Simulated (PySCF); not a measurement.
**CmAl: energy against distance**

Set-up: PySCF, spin-free X2C with a Gaussian nucleus, basis sets Cm ANO-RCC-VDZP, Al ANO-RCC-VDZP. Energies in eV from Cm (5f7 6d1 7s2) + Al in their ground configurations at the same level. State: decet, about 7.0 electrons in the 5f shell (Mulliken).

All columns are PBE0. A positive dipole means Cm(−)Al(+).

```json
{"R (Å)": "2.582", "E (eV)": "-1.341", "μ (D)": "-1.83", "Mulliken charge on Cm (basis-dependent)": "0.19", "HOMO (eV)": "-4.31", "LUMO (eV)": "-2.33", "Mayer bond order": "2.17", "⟨S²⟩": "24.79"}
{"R (Å)": "2.697", "E (eV)": "-1.543", "μ (D)": "-1.98", "Mulliken charge on Cm (basis-dependent)": "0.17", "HOMO (eV)": "-4.36", "LUMO (eV)": "-2.32", "Mayer bond order": "2.09", "⟨S²⟩": "24.77"}
{"R (Å)": "2.783", "E (eV)": "-1.615", "μ (D)": "-2.07", "Mulliken charge on Cm (basis-dependent)": "0.15", "HOMO (eV)": "-4.39", "LUMO (eV)": "-2.30", "Mayer bond order": "2.03", "⟨S²⟩": "24.77"}
{"R (Å)": "2.869", "E (eV)": "-1.634", "μ (D)": "-2.14", "Mulliken charge on Cm (basis-dependent)": "0.14", "HOMO (eV)": "-4.41", "LUMO (eV)": "-2.28", "Mayer bond order": "1.97", "⟨S²⟩": "24.77"}
{"R (Å)": "2.955", "E (eV)": "-1.612", "μ (D)": "-2.18", "Mulliken charge on Cm (basis-dependent)": "0.13", "HOMO (eV)": "-4.29", "LUMO (eV)": "-2.27", "Mayer bond order": "1.90", "⟨S²⟩": "24.77"}
{"R (Å)": "3.070", "E (eV)": "-1.536", "μ (D)": "-2.21", "Mulliken charge on Cm (basis-dependent)": "0.11", "HOMO (eV)": "-4.16", "LUMO (eV)": "-2.25", "Mayer bond order": "1.83", "⟨S²⟩": "24.77"}
{"R (Å)": "3.213", "E (eV)": "-1.392", "μ (D)": "-2.21", "Mulliken charge on Cm (basis-dependent)": "0.10", "HOMO (eV)": "-4.00", "LUMO (eV)": "-2.23", "Mayer bond order": "1.73", "⟨S²⟩": "24.77"}
{"R (Å)": "3.385", "E (eV)": "-1.179", "μ (D)": "-2.17", "Mulliken charge on Cm (basis-dependent)": "0.08", "HOMO (eV)": "-3.85", "LUMO (eV)": "-2.21", "Mayer bond order": "1.63", "⟨S²⟩": "24.77"}
```

A fit through these points gives, at Re = 2.862 Å, μ = -2.13 D and dμ/dR = -0.682 D/Å; the reduced mass is 24.33 u.

How strong is the fundamental in the double-harmonic approximation, I = 42.26·(dμ/dR)²/μred km/mol?

I = 42.26·(-0.682)²/24.33 = 0.808 km/mol at PBE0.

Spin–orbit coupling is left out, which matters for elements this heavy, above all for dissociation energies. With d or f electrons several states lie close, and the lowest PBE0 determinant need not be the measured ground state.
